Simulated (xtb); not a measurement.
Input for xtb:
```
$ xtb mol.xyz --gfn 2 --chrg -1 --alpb acetone --json

# file mol.xyz
15

C      2.42664565    -0.55257009    -0.30508254
O      1.06541414    -0.36120868    -0.50203608
C      0.39338866     0.00156875     0.69106986
C     -1.14032981     0.40046545     0.45200623
C     -1.74360982    -0.74319114    -0.43897456
O     -1.33277286     1.60745776     0.03656163
H      2.92093775     0.36173592     0.06249233
H      2.86549308    -0.83260747    -1.26555731
H      2.62522977    -1.35617400     0.42692659
H      0.88997399     0.87396014     1.14248433
H      0.46408944    -0.84037307     1.40885649
H     -1.57809486     0.19558387     1.51667005
H     -2.81543487    -0.58230066    -0.54611754
H     -1.28103339    -0.70234536    -1.42107911
H     -1.56885908    -1.72510983     0.00500560
```

**Question.** Predict the partial charges in atom order from GFN2-xTB with ALPB(acetone) (xtb).

**Answer.** C1 0.06, O2 -0.34, C3 0.08, C4 0.19, C5 -0.10, O6 -0.77, H7 0.02, H8 0.05, H9 0.01, H10 -0.02, H11 -0.04, H12 -0.15, H13 0.00, H14 0.01, H15 -0.01

**Question.** Give the total energy at the level GFN2-xTB with ALPB(acetone).

**Answer.** -21.5211 Eh

**Question.** Estimate the HOMO-LUMO gap that GFN2-xTB with ALPB(acetone) returns for this input.

**Answer.** 8.69 eV
